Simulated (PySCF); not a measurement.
C$_{7}$H$_{7}$, charge +1, singlet, at a GFN2-xTB geometry (a state made from the parent by changing its charge). Base run: PySCF with B3LYP/3-21G.

Here is a job for PySCF.
```python
from pyscf import gto, scf, dft

mol = gto.Mole()
mol.atom = '''
    C     2.341298   -0.216557    0.050682
    C     0.983721   -0.090989    0.021295
    C     0.365458    1.203046   -0.097174
    C    -0.998848    1.314949   -0.125493
    C    -1.796707    0.166185   -0.038893
    C    -1.227442   -1.109030    0.077300
    C     0.134192   -1.249261    0.107990
    H     2.990704    0.645080   -0.013569
    H     2.818365   -1.182385    0.139319
    H     0.997658    2.076426   -0.162660
    H    -1.467050    2.283766   -0.214261
    H    -2.873171    0.265752   -0.062196
    H    -1.868696   -1.975229    0.142052
    H     0.592154   -2.223475    0.197075
'''
mol.basis = '3-21g'
mol.charge = 1
mol.spin = 0
mol.verbose = 3
mol.build()

mf = dft.RKS(mol)
mf.xc = 'b3lyp'
mf.kernel()
```

Variants of this job, named by their change:

```
change                                      E (Eh)  HOMO (eV)  HOMO-LUMO gap (eV)  core-seconds (rough)
--------------------------------------  ----------  ---------  ------------------  --------------------
base                                    -269.17101     -12.70                3.70                    10
functional = lc_wpbe                    -268.94016     -15.54                8.56                    20
functional = hse06                             [?]        [?]                 [?]                    30
functional = blyp; dispersion = d4             [?]     -11.74                2.29                     9
functional = m06l                       -269.15568     -12.15                2.52                    20
functional = blyp                       -269.04415     -11.74                2.29                     9
functional = mn12l                      -268.69233     -12.01                2.74                    10
functional = o3lyp                      -269.06703     -12.39                3.14                    10
functional = lda,vwn                    -266.66543     -12.16                2.28                     6
functional = pbe0; dispersion = d3bjm   -268.85195     -13.00                4.06                    10
functional = pbe0; dispersion = d3zero         [?]     -13.00                4.06                    10
functional = revpbe                            [?]        [?]                 [?]                    10
functional = pbe                        -268.80690     -12.01                2.30                    10
```

Q: What belongs in the gaps?

A: 
- functional = hse06, E (Eh): -268.85844
- functional = hse06, HOMO (eV): -12.60
- functional = hse06, HOMO-LUMO gap (eV): 3.30
- functional = blyp; dispersion = d4, E (Eh): -269.07128
- functional = pbe0; dispersion = d3zero, E (Eh): -268.83966
- functional = revpbe, E (Eh): -269.09044
- functional = revpbe, HOMO (eV): -11.97
- functional = revpbe, HOMO-LUMO gap (eV): 2.32

Absolute energies of different levels of theory aren't comparable as measures of quality.
